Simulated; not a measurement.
## Ligand exchange: C5H11Cl + GeH(CH3)2Cl → C4H8Cl2 + GeH(CH3)3

Species: C5H11Cl (1-chloro-3-methylbutane) `CC(C)CCCl`, singlet; GeH(CH3)2Cl, singlet; C4H8Cl2 (1,3-dichlorobutane) `CC(Cl)CCCl`, singlet; GeH(CH3)3, singlet. The partners trade CH3 for Cl: C–CH3 and Ge–Cl bonds give way to C–Cl and Ge–CH3.

Shapes, held fixed at every level: PBE0-D4/def2-TZVP. Flexible molecules stand in one conformer, not always the lowest. Programs: an electronic-structure code. Electronic energies: no zero-point or thermal term.

(1) Estimate ΔE of this reaction.

## Answers

(1) The highest level, CCSD(T)/def2-TZVPP, gives ΔE = +109.4 kJ/mol; the levels span +109.4 to +122.9. The column of differences is taken from that level and isn't an error. No measured value is set beside it here. Relativity is left out for Ge unless named. Correlated rows may include outer-core shells of Ge, which these sets cover unevenly.

```tsv
level	kind	ΔE (kJ/mol)	less CCSD(T)/def2-TZVPP
HF/def2-TZVPP	Hartree–Fock	+122.9	+13.5
B3LYP-D4/def2-TZVPP	global hybrid	+112.0	+2.6
r2SCAN0-D4/def2-TZVPP	global hybrid	+115.4	+6.0
wB97X-V/def2-TZVPP	range-separated hybrid	+112.9	+3.5
B2PLYP/def2-TZVPP	double hybrid	+110.6	+1.2
MP2/def2-SVP	perturbation theory	+121.8	+12.4
CCSD/def2-SVP	coupled cluster or CI	+121.8	+12.4
CCSD(T)/def2-TZVPP	coupled cluster or CI	+109.4	0.0
```

Timing: 27 timed runs behind this (inputs of 11 to 17 atoms) took 2.5 s to 2.8 min of wall time each (median 7 s), on 2 to 4 threads of various AMD EPYC, Arm Neoverse and Intel Xeon processors, plus one NVIDIA H100 GPU for 13 of the runs. The hosts and some GPUs were shared, and the program was a development build.
